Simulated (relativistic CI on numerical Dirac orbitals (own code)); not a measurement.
# Energy levels of Ts¹⁵⁺

These numbers are calculated, not measured: Dirac-Coulomb-Breit CI, separate exchange-only KLI orbitals for each configuration, model QED, unscaled Slater integrals (own radial code, finite nucleus).

CI space (outside the closed core [Xe] 4f14 5d10): 5f14.6s2.6p6.6d2, 5f14.6s2.6p6.6d.7s, 5f14.6s2.6p6.6d.6f, 5f14.6s2.6p6.7s2, 5f14.6s2.6p5.6d3, 5f14.6s2.6p6.5g2, 5f14.6s2.6p6.6f2, 5f14.6s2.6p6.6d.7p, 5f14.6s2.6p6.7s.7p, 5f14.6s2.6p6.6d.5g, 5f14.6s2.6p6.5g.7s, 5f14.6s2.6p6.6f.7s, 5f14.6s2.6p6.6d.6g, 5f14.6s2.6p5.6d2.6f, 5f14.6s2.6p6.7p2, 5f14.6s2.6p6.5g.7p, 5f14.6s2.6p6.6f.7p, 5f14.6s2.6p6.6d.7d, 5f14.6s2.6p6.5g.6f, 5f14.6s.6p6.6d3, 5f14.6s2.6p6.6d.8s, 5f14.6s2.6p6.6g2, 5f13.6s2.6p6.6d2.5g, 5f14.6s2.6p5.6d2.7s, 5f14.6s2.6p6.6g.7s, 5f13.6s2.6p6.6d3, 5f14.6s2.6p6.6d.8p, 5f14.6s2.6p5.6d2.6g, 5f14.6s2.6p6.6d.7f. Double excitations out of closed p, d and f shells are left out; levels of such configurations are missing from the list, as are those of other unlisted configurations, and high levels can miss mixing partners. These lack a partner that the ground configuration has and come out too high: 5f14.6s2.6p5.6d2.6f, 5f13.6s2.6p6.6d2.5g, 5f14.6s2.6p5.6d2.7s, 5f14.6s2.6p5.6d2.6g.

The lowest level is 5f14.6s2.6p6.6d2 3F_2, with 74 % of that term; Hund's rules for 5f14.6s2.6p6.6d2 give 3F with J = 2, in agreement.

```
No.       Configuration  Term  J  E (cm⁻¹)    %        Next component (%)        jj configuration (%)
  1    5f14.6s2.6p6.6d2    3F  2         0   74                     22 1D                6d3/2^2 (99)
  2    5f14.6s2.6p6.6d2    3P  0     27337   73                     26 1S                6d3/2^2 (97)
  3    5f14.6s2.6p6.6d2    3F  3     65169   99  1 5f14.6s2.6p5.6d2.6f 3F            6d3/2 6d5/2 (99)
  4    5f14.6s2.6p6.6d2    3P  2     77653   48                     31 1D            6d3/2 6d5/2 (98)
  5    5f14.6s2.6p6.6d2    1G  4     81881   66                     33 3F            6d3/2 6d5/2 (97)
  6    5f14.6s2.6p6.6d2    3P  1     82406   99  1 5f14.6s2.6p5.6d2.6f 3P            6d3/2 6d5/2 (99)
  7    5f14.6s2.6p6.6d2    3F  4    140826   66                     33 1G                6d5/2^2 (97)
  8    5f14.6s2.6p6.6d2    3P  2    149665   48                     45 1D                6d5/2^2 (99)
  9    5f14.6s2.6p6.6d2    1S  0    181993   73                     27 3P                6d5/2^2 (97)
 10  5f14.6s2.6p6.6d.7s    3D  1    309317  100                                        6d3/2 7s (100)
 11  5f14.6s2.6p6.6d.7s    3D  2    314357   70                     30 1D               6d3/2 7s (98)
 12  5f14.6s2.6p6.6d.7s    3D  3    378820  100                                        6d5/2 7s (100)
 13  5f14.6s2.6p6.6d.7s    1D  2    390365   69                     30 3D               6d5/2 7s (98)
 14  5f14.6s2.6p6.6d.7p   3F°  2    462477   72                    21 1D°            6d3/2 7p1/2 (98)
 15  5f14.6s2.6p6.6d.7p   3D°  1    471742   52                    29 1P°            6d3/2 7p1/2 (96)
 16         6p5.6d3(2D)   3D°  2    513639   26                    22 5F°        6p3/2^3 6d3/2^3 (93)
 17         6p5.6d3(4F)   5D°  1    519272   33                    20 5F°        6p3/2^3 6d3/2^3 (86)
 18         6p5.6d3(4F)   5D°  0    524931   60                    36 3P°        6p3/2^3 6d3/2^3 (91)
 19         6p5.6d3(2D)   3F°  3    531764   23                    16 3G°        6p3/2^3 6d3/2^3 (91)
 20  5f14.6s2.6p6.6d.7p   3P°  2    537151   43                    37 3D°            6d5/2 7p1/2 (96)
 21  5f14.6s2.6p6.6d.7p   3F°  3    540038   43                    28 1F°            6d5/2 7p1/2 (93)
 22         6p5.6d3(4F)   5F°  3    565651   35                    28 5D°  6p3/2^3 6d3/2^2 6d5/2 (93)
 23         6p5.6d3(4P)   5S°  2    572661   32                    20 3P°  6p3/2^3 6d3/2^2 6d5/2 (92)
 24         6p5.6d3(4F)   5F°  4    575089   30                    30 5G°  6p3/2^3 6d3/2^2 6d5/2 (93)
 25         6p5.6d3(2G)   3F°  2    580348   41                    34 5D°  6p3/2^3 6d3/2^2 6d5/2 (92)
 26         6p5.6d3(4F)   5D°  1    583776   39                    37 3D°  6p3/2^3 6d3/2^2 6d5/2 (95)
 27         6p5.6d3(2F)   3G°  5    587312   29                    28 3H°  6p3/2^3 6d3/2^2 6d5/2 (91)
 28         6p5.6d3(2H)   3G°  3    587321   45                    27 3F°  6p3/2^3 6d3/2^2 6d5/2 (89)
 29         6p5.6d3(2G)   3F°  4    587859   30                    18 1G°  6p3/2^3 6d3/2^2 6d5/2 (93)
 30         6p5.6d3(4P)   3P°  0    589120   45                    29 5D°  6p3/2^3 6d3/2^2 6d5/2 (88)
```

Energies count from the lowest computed level; ° marks odd parity. Percentages are summed over parent terms; the parents shown are those of the largest component, closed shells are left out there. Filled j subshells are mostly left out of the jj labels.

The mean weight of the leading LS term, summed over parents, in these 30 levels is 55 %, and that of the leading jj configuration (from the same eigenvectors) 95 %, so jj coupling describes them better and the LS labels are nominal.

At this charge energies of transitions that change n are usually good to better than 1 %, and those within a shell (Δn = 0) to a few per cent. Terms inside the open d or f shell come out 10 to 20 % too wide with unscaled integrals. Levels and lines within the n = 5 or 6 shells can be off by up to 10 % or somewhat more, and those that change n by about 2 %, since core polarisation is missing.

LS names give the leading component of a level, which can be under half, so a name can repeat, a term be missing and a line seem to break the LS rules.

Run time: the run behind this took 8.3 s (wall time) on one thread of AMD EPYC 7R43 (Zen 3). The host was shared with other jobs, which can slow a run.
